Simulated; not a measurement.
Reactions of `C[Si](C)(F)C#N`.

Gas-phase electronic energies from the program, PBE0-D4/def2-TZVP geometries. CCSD(T)/CBS adds triple-zeta CCSD(T) − MP2 to the extrapolated MP2 energy (def2 sets, frozen cores). This one scheme is used for every species, atoms too. Functionals use def2-TZVPP. B3LYP here is the variant with VWN-RPA as its local correlation; programs differ in this. No spin–orbit coupling; open shells (•) take unrestricted orbitals. Spin–orbit coupling would lower the free atoms: a little for C, F, Si. def2 core potentials past Kr. Bonds to I, Se are less sure, by a few kJ/mol each and by 10 to 20 or more in all where they break to atoms, as the def2 sets lack core-valence functions. Scalar relativity is left out up to krypton. One conformer a species, not always the lowest.

```json
{"reaction": "`C[Si](C)(F)C#N` + HI → `C[Si](C)(F)I` + `C#N`", "HF/CBS(def2) (kJ/mol)": "-39", "r2SCAN-D4 (kJ/mol)": "-46", "MP2/CBS(def2) (kJ/mol)": "-59", "B3LYP-D4 (kJ/mol)": "-44"}
{"reaction": "`C[Si](C)(F)C#N` + HCl → `C[Si](C)(Cl)C#N` + H–F", "HF/CBS(def2) (kJ/mol)": "58", "r2SCAN-D4 (kJ/mol)": "43", "MP2/CBS(def2) (kJ/mol)": "30", "B3LYP-D4 (kJ/mol)": "43"}
{"reaction": "`C[Si](C)(F)C#N` + `NC#CO` → `COC#CN` + `C[SiH](F)C#N`", "HF/CBS(def2) (kJ/mol)": "82", "r2SCAN-D4 (kJ/mol)": "101", "MP2/CBS(def2) (kJ/mol)": "104", "B3LYP-D4 (kJ/mol)": "93"}
{"reaction": "`C[Si](C)(F)C#N` + H₂Se → `C[Si](C)(F)[SeH]` + `C#N`", "HF/CBS(def2) (kJ/mol)": "-6", "r2SCAN-D4 (kJ/mol)": "-16", "MP2/CBS(def2) (kJ/mol)": "-24", "B3LYP-D4 (kJ/mol)": "-15"}
{"reaction": "`C[Si](C)(F)C#N` → 3 C• + F• + 6 H• + N• + Si•", "HF/CBS(def2) (kJ/mol)": "3708", "r2SCAN-D4 (kJ/mol)": "5041", "MP2/CBS(def2) (kJ/mol)": "5155", "B3LYP-D4 (kJ/mol)": "5039"}
{"reaction": "`C[Si](C)(F)C#N` + `[SH][Al]([Cl])[Cl]` → `C[S][Al]([Cl])[Cl]` + `C[SiH](F)C#N`", "HF/CBS(def2) (kJ/mol)": "73", "r2SCAN-D4 (kJ/mol)": "79", "MP2/CBS(def2) (kJ/mol)": "75", "B3LYP-D4 (kJ/mol)": "73"}
{"reaction": "`C[Si](C)(F)C#N` + H₂ → `C[SiH](C)C#N` + H–F", "HF/CBS(def2) (kJ/mol)": "125", "r2SCAN-D4 (kJ/mol)": "132", "MP2/CBS(def2) (kJ/mol)": "125", "B3LYP-D4 (kJ/mol)": "127"}
{"reaction": "`C[Si](C)(F)C#N` + H₂S → `C[Si](C)(F)S` + `C#N`", "HF/CBS(def2) (kJ/mol)": "-5", "r2SCAN-D4 (kJ/mol)": "-15", "MP2/CBS(def2) (kJ/mol)": "-18", "B3LYP-D4 (kJ/mol)": "-13"}
{"reaction": "`C[Si](C)(F)C#N` + HCl → `C[Si](F)(Cl)C#N` + CH₄", "HF/CBS(def2) (kJ/mol)": "-100", "r2SCAN-D4 (kJ/mol)": "-98", "MP2/CBS(def2) (kJ/mol)": "-100", "B3LYP-D4 (kJ/mol)": "-96"}
{"reaction": "`C[Si](C)(F)C#N` + NH₃ → `C[Si](C)(N)F` + `C#N`", "HF/CBS(def2) (kJ/mol)": "-22", "r2SCAN-D4 (kJ/mol)": "-19", "MP2/CBS(def2) (kJ/mol)": "-20", "B3LYP-D4 (kJ/mol)": "-20"}
```

Task: Give the CCSD(T)/CBS values in the same order. (Estimate.)

Result: Computed: -50, 38, 99, -19, 5041, 75, 122, -15, -94, -21 kJ/mol.

Largest T1 diagnostic: 0.014, for `C#N`.

Wall times of runs on species here (2 to 13 atoms): PBE0-D4/def2-TZVPP single point (22 runs), 0.05 to 17 s each on 2 to 4 threads, plus one NVIDIA H100 GPU for one of the runs; B3LYP-D4/def2-TZVPP single point (22 runs), 0.1 to 25 s each on 2 to 4 threads, plus one NVIDIA H100 GPU for one of the runs; CCSD(T)/def2-TZVPP single point (22 runs), 0.1 s to 5.4 min each on 2 to 4 threads, plus one NVIDIA H100 GPU for 3 of the runs; PBE0-D4/def2-TZVP vibrational analysis (21 runs), 0.15 s to 4.3 min each on 2 to 4 threads, plus one NVIDIA H100 GPU for 2 of the runs. They ran on various AMD EPYC, Arm Neoverse and Intel Xeon processors (where recorded). Some hosts and some GPUs were shared, so the times are rough. The program was a development build.
